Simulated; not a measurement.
One change: `F[CH]([GeH3])Br` becomes `C=N[CH](F)[GeH3]`.

PBE0-D4/def2-TZVP geometries, multiplicity 1. Each molecule was computed in one conformer, which needn't be the lowest.

Scalar relativity is left out up to krypton.

```json
{"property": "size of the dipole moment (ωB97M-V/def2-TZVPP) / D", "`F[CH]([GeH3])Br`": "1.85"}
{"property": "HOMO–LUMO gap (ωB97M-V/def2-TZVPP) / eV", "`F[CH]([GeH3])Br`": "11.63"}
{"property": "LUMO energy (ωB97M-V/def2-TZVPP) / eV", "`F[CH]([GeH3])Br`": "1.50"}
{"property": "LUMO energy (PBE/def2-TZVPP) / eV", "`F[CH]([GeH3])Br`": "-1.46"}
{"property": "size of the dipole moment (PBE/def2-TZVPP) / D", "`F[CH]([GeH3])Br`": "1.65"}
{"property": "size of the dipole moment (B3LYP/def2-TZVPP) / D", "`F[CH]([GeH3])Br`": "1.80"}
```

(1) Give the same properties after the change, and the shifts. (Best estimate.)

## Answers

(1) Computed: 
```json
{"property": "size of the dipole moment (ωB97M-V/def2-TZVPP) / D", "`C=N[CH](F)[GeH3]`": "2.86", "shift": "1.01"}
{"property": "HOMO–LUMO gap (ωB97M-V/def2-TZVPP) / eV", "`C=N[CH](F)[GeH3]`": "11.24", "shift": "-0.39"}
{"property": "LUMO energy (ωB97M-V/def2-TZVPP) / eV", "`C=N[CH](F)[GeH3]`": "1.13", "shift": "-0.37"}
{"property": "LUMO energy (PBE/def2-TZVPP) / eV", "`C=N[CH](F)[GeH3]`": "-2.11", "shift": "-0.65"}
{"property": "size of the dipole moment (PBE/def2-TZVPP) / D", "`C=N[CH](F)[GeH3]`": "2.59", "shift": "0.94"}
{"property": "size of the dipole moment (B3LYP/def2-TZVPP) / D", "`C=N[CH](F)[GeH3]`": "2.82", "shift": "1.02"}
```

With PBE0 the HOMO rises by 0.05 eV and the LUMO falls by 0.55 eV, so the gap narrows by about 0.60 eV. PBE moves the HOMO by 0.19 eV and ωB97M-V by 0.01 eV. Dipoles are sizes alone; their direction can turn.

B3LYP here is the variant with VWN-RPA as its local correlation; programs differ in this.

Spin–orbit coupling is left out; it splits and shifts lone-pair levels of the heavy atoms by tenths of an eV.

Positive LUMOs are unbound, so they and the gaps depend on the basis.

Wall-clock times of runs on species here (8 to 11 atoms): PBE0-D4/def2-TZVPP single point (2 runs), 1.7 to 3.2 s each; wB97M-V/def2-TZVPP single point (2 runs), 6 to 11 s each; PBE0-D4/def2-TZVP relaxation (2 runs), 28 to 31 s each. They ran on 4 threads of Arm Neoverse V2 or Intel Xeon 6975P-C. The hosts were shared, so the times are rough. The program was a development build.
